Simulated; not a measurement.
Reactions of `CC(Cl)CCl`.

Computed with an electronic-structure code on PBE0-D4/def2-TZVP structures; ΔE is electronic, products minus reactants. CCSD(T)/CBS adds triple-zeta CCSD(T) − MP2 to the extrapolated MP2 energy (def2 sets, frozen cores). This one scheme is used for every species. DFT in def2-TZVPP. B3LYP here is the variant with VWN-RPA as its local correlation; programs differ in this. Elements past krypton have def2 core potentials. For Ge, I, Te outer-core shells are correlated without core-valence functions, which leaves a few kJ/mol of doubt a bond. Scalar relativity is left out up to krypton. One conformer a species, not always the lowest.

```csv
reaction,CCSD(T)/CBS(def2) (eV)
`CC(Cl)CCl` + `[OH][Ge]([F])([F])[F]` → `C[O][Ge]([F])([F])[F]` + `ClCCCl`,0.73
`CC(Cl)CCl` + HI → `CC(Cl)I` + `CCl`,0.26
`CC(Cl)CCl` + `C[SiH2]C` → `C[SiH](C)CCl` + `CCCl`,-0.23
`CC(Cl)CCl` + H–F → `CC(Cl)CF` + HCl,0.28
`CC(Cl)CCl` + H₂O → `CC(O)Cl` + `CCl`,?
`CC(Cl)CCl` + `BN[SiH2]O` → `BN[SiH2]OC` + `ClCCCl`,?
`CC(Cl)CCl` + H₂Te → `ClC[TeH]` + `CCCl`,0.22
```

Question: Fill in the missing values. (Best estimate.)

Answer: the program gave: `CC(Cl)CCl` + H₂O → `CC(O)Cl` + `CCl`: +0.46 eV; `CC(Cl)CCl` + `BN[SiH2]O` → `BN[SiH2]OC` + `ClCCCl`: +0.77 eV.

Largest T1 diagnostic: 0.012, for `[OH][Ge]([F])([F])[F]`.

Wall times of runs on species here (2 to 14 atoms): PBE0-D4/def2-TZVPP single point (19 runs), 0.15 to 24 s each; PBE0-D4/def2-TZVP vibrational analysis (15 runs), 0.8 s to 3.9 min each. They ran on 2 to 4 threads of various AMD EPYC, Arm Neoverse and Intel Xeon processors (where recorded). Some hosts were shared, so the times are rough. The program was a development build.
